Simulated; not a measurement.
Correlation energies from several functionals, in hartree. Species: Rh4+ [Kr] 4d5; No+ [Rn] 5f14 7s1; Mn [Ar] 3d5 4s2. Method: non-relativistic Kohn-Sham, PBE, spin-polarised, spherical densities, point nucleus; computed with a radial shooting solver on a logarithmic mesh with Libxc functionals. Every spin shell is full or empty, so the densities are truly spherical. Functionals are evaluated on that one density, not self-consistently.

functional,Rh4+,No+,Mn
PW92,-3.9656,-10.936,-2.0527
VWN5,-3.9840,-10.978,-2.0627
PZ,-3.9569,-10.949,-2.0420
Wigner,-2.1125,-5.4703,-1.2141
Chachiyo,-3.9082,-10.826,-2.0124
PBE,-2.1588,-6.5924,-1.0422
PBEsol,-2.4511,-7.3349,-1.2050
P86,-2.4459,-7.3738,-1.1917
PW91,-2.3433,-7.0492,-1.1376
OP (B88),-2.0069,-5.5457,-1.0370
TPSS,-2.1607,-6.5871,-1.0469
revTPSS,-2.1854,-6.6330,-1.0688
SCAN,-2.1415,-6.6614,-1.0584
r2SCAN,-2.1573,-6.6668,-1.0664

Timing: 3 timed runs behind this needed 0.15 to 0.34 s of wall time each, on one thread (processor not recorded).
